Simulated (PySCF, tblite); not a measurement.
A database entry of computed molecular properties. Lists by class give the value and the number of equivalent atoms.

```json
{
 "formula": "C5H4F2",
 "smiles": "C#C/C(=C/F)CF",
 "charge": 0,
 "multiplicity": 1,
 "geometry_level": "GFN2-xTB",
 "atoms_angstrom": [
  ["C", 2.341, -0.774, -0.018],
  ["C", 1.256, -0.265, -0.072],
  ["C", -0.061, 0.249, -0.126],
  ["C", -0.268, 1.563, -0.194],
  ["F", -1.499, 2.089, -0.253],
  ["C", -1.185, -0.754, -0.103],
  ["F", -1.12, -1.532, 1.027],
  ["H", 3.301, -1.194, 0.029],
  ["H", 0.508, 2.313, -0.223],
  ["H", -1.111, -1.438, -0.958],
  ["H", -2.158, -0.254, -0.095]
 ],
 "electronic_structure_code": "PySCF",
 "results": {
  "GFN2-xTB geometry": {
   "point_group": "C1",
   "rotational_constants_GHz": [3.26, 2.131, 1.35]
  },
  "PBE0/pcSseg-1 ground state and GIAO shieldings, non-relativistic": {
   "dipole_D": 1.85,
   "homo_eV": -7.32,
   "lumo_eV": -1.06,
   "shift_vs_computed_TMS_C_by_class_ppm": [
    [168.7, 1],
    [112.7, 1],
    [92.3, 1],
    [81.5, 1],
    [79.9, 1]
   ],
   "shift_vs_computed_TMS_H_by_class_ppm": [
    [7.36, 1],
    [5.4, 2],
    [2.76, 1]
   ],
   "shielding_other_nuclei_by_class_ppm": [
    ["F", 278.5, 1],
    ["F", 417.1, 1]
   ],
   "charges_hirshfeld_e_by_atom": [-0.1, -0.05, -0.02, 0.07, -0.07, 0.03, -0.12, 0.1, 0.07, 0.05, 0.05]
  },
  "B3LYP/pcJ-1 indirect spin-spin coupling, non-relativistic, gas phase; spin–dipole term left out for some pairs": {
   "largest_one_bond_couplings_by_class_Hz": [
    ["19F–13C", -351.2, 1],
    ["13C–1H", 267.8, 1],
    ["19F–13C", -231.3, 1],
    ["13C–1H", 213.6, 1],
    ["13C–13C", 204.2, 1],
    ["13C–1H", 158.6, 2],
    ["13C–13C", 102.7, 1],
    ["13C–13C", 97.7, 1]
   ]
  },
  "GFN2-xTB harmonic vibrations, gas phase": {
   "strongest_ir_bands_cm-1_km_per_mol_modes": [
    [680.6, 29.5, 1],
    [1034.9, 94.6, 1],
    [1113.0, 169.4, 1],
    [1222.0, 33.7, 1],
    [1683.8, 73.8, 1],
    [2925.4, 21.9, 1]
   ],
   "zpe_kcal_per_mol": 45.1
  }
 }
}
```

The rotational constants make it an asymmetric top with κ = (2B − A − C)/(A − C) = -0.18, nearer the prolate limit (−1). The zero-point energy, half the sum of the 27 harmonic wavenumbers, equals 15770 cm⁻¹ or 189 kJ/mol. With B = h/(8π²I), that is 505.379 GHz u Å² over I, the principal moments of inertia are 155.0, 237.2 and 374.4 u Å² (most abundant isotopes).

One conformer (not necessarily the lowest) at the GFN2-xTB geometry, without solvent or vibrations. NMR classes are plain means over equivalent atoms (diastereotopic ones count apart unless rotation or inversion swaps them), as if these changed places fast; in this geometry the members of some classes differ.

For the spin–spin coupling job (B3LYP/pcJ-1), the run took 67 s on Arm Neoverse N1, one thread, shared host, and the process peaked at 0.88 GiB of memory.

Shape of the structure used: `[CH:1]#[C:2]/[C:3](=[CH:4]/[F:5])[CH2:6][F:7]`: C2–C3–C6–F7 58°.
